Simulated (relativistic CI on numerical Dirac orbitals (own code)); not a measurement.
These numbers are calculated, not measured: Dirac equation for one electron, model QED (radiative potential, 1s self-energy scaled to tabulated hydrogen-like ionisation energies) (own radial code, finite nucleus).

CI space: 1s, 2s, 2p, 3s, 3p, 3d, 4s, 4p, 4d, 4f, 5s, 5p, 5d, 5f, 5g, 6s, 6p, 6d. Levels of other configurations are missing.

Outline of the computed level scheme of Sg CVI. Lowest level of each configuration: 1s ²S1/2 at 0 eV; 2p ²P°1/2 at 136751 eV; 2s ²S1/2 at 136970 eV; 3p ²P°1/2 at 165149 eV; 3s ²S1/2 at 165213 eV; 3d ²D3/2 at 167930 eV; 4p ²P°1/2 at 174647 eV; 4s ²S1/2 at 174673 eV; 4d ²D3/2 at 175798 eV.

Some strong electric-dipole decays among the lowest 14 levels: 2p ²P°1/2 → 1s ²S1/2 (8.4e+16 s⁻¹); 2p ²P°3/2 → 1s ²S1/2 (6.5e+16 s⁻¹); 3p ²P°3/2 → 1s ²S1/2 (1.9e+16 s⁻¹); 3p ²P°1/2 → 1s ²S1/2 (1.7e+16 s⁻¹); 3d ²D3/2 → 2p ²P°1/2 (8.6e+15 s⁻¹); 4p ²P°3/2 → 1s ²S1/2 (8.0e+15 s⁻¹); 3d ²D5/2 → 2p ²P°3/2 (7.9e+15 s⁻¹); 4p ²P°1/2 → 1s ²S1/2 (6.0e+15 s⁻¹).

Time and hardware: a run of the calculation behind this took 3.8 s (wall time) on one thread (processor not recorded).
